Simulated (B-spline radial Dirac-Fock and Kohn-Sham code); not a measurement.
Magnetic form factor of the 5f shell of Cm⁵⁺

System: the Cm⁵⁺ ion, [Rn] 5f5, inside a Watson sphere of charge -5 and radius 1.8 Å (a model of the Madelung potential; inside it an electron's potential energy is raised by 40.0 eV).

Input of the calculation (task.json; shells as n, l, electrons):

```json
{"items": [{
  "Z": 96,
  "q": 5,
  "cfg": [[1, 0, 2], [2, 0, 2], [2, 1, 6], [3, 0, 2], [3, 1, 6], [3, 2, 10], [4, 0, 2], [4, 1, 6], [4, 2, 10], [4, 3, 14], [5, 0, 2], [5, 1, 6], [5, 2, 10], [5, 3, 5], [6, 0, 2], [6, 1, 6]],
  "A": 247,
  "rrms": 5.8153,
  "watson": [-5, 1.8],
  "do": ["scatter"],
  "s": [0.0, 0.09, 0.11, 0.13, 0.16, 0.19, 0.24, 0.29, 0.35, 0.43, 0.52, 0.64, 0.77, 0.94, 1.15, 1.4, 1.7, 2.08, 2.53, 3.08, 3.75, 4.57, 5.57],
  "pz": [0, 0.1, 0.14, 0.19, 0.26, 0.35, 0.48, 0.65, 0.89, 1.2, 1.7, 2.3, 3.1, 4.3, 5.8, 8.0, 11.0, 15.0, 20.0, 28.0, 38.0],
  "hv_scatter": [1000, 2000, 8047.8, 30000, 50000, 100000, 500000, 1000000]
}]}
```

Command: `python xray_run.py task.json out`

Level of theory: relativistic Hartree-Fock (Dirac-Fock) wave functions, averaged over the configuration; a radial finite-basis atomic code. ⟨j_K⟩ is the integral of the 5f radial density with the spherical Bessel function j_K(4πsr), s = sin θ/λ.

Hund's rules give S = 5/2, L = 5, J = 5/2 for 5f5, so g = 0.286, and the dipole approximation is F = ⟨j0⟩ + C₂⟨j2⟩ with C₂ = (2 − g)/g = 6.000.

```tsv
s (Å⁻¹)	⟨j0⟩	⟨j2⟩	⟨j4⟩	⟨j6⟩	F (dipole)
0	1.0000	0.0000	0.0000	0.0000	1.0000
0.09	0.9193	0.0317	0.0004	0.0000	1.1093
0.11	0.8820	0.0459	0.0010	0.0000	1.1572
0.13	0.8393	0.0618	0.0018	0.0000	1.2099
0.16	0.7673	0.0876	0.0039	0.0001	1.2930
0.19	0.6887	0.1144	0.0071	0.0003	1.3748
0.24	0.5520	0.1564	0.0155	0.0011	1.4906
0.29	0.4195	0.1904	0.0274	0.0027	1.5616
0.35	0.2790	0.2157	0.0452	0.0063	1.5731
0.43	0.1359	0.2221	0.0706	0.0141	1.4686
0.52	0.0364	0.2000	0.0950	0.0265	1.2362
0.64	-0.0191	0.1463	0.1124	0.0448	0.8587
0.77	-0.0233	0.0859	0.1110	0.0611	0.4924
0.94	-0.0005	0.0296	0.0886	0.0709	0.1768
1.15	0.0228	-0.0008	0.0522	0.0660	0.0178
1.4	0.0282	-0.0038	0.0193	0.0472	0.0054
```

Radial moments of the shell: ⟨r²⟩ = 1.412, ⟨r⁴⟩ = 3.515, ⟨r⁶⟩ = 14.51 in powers of bohr.
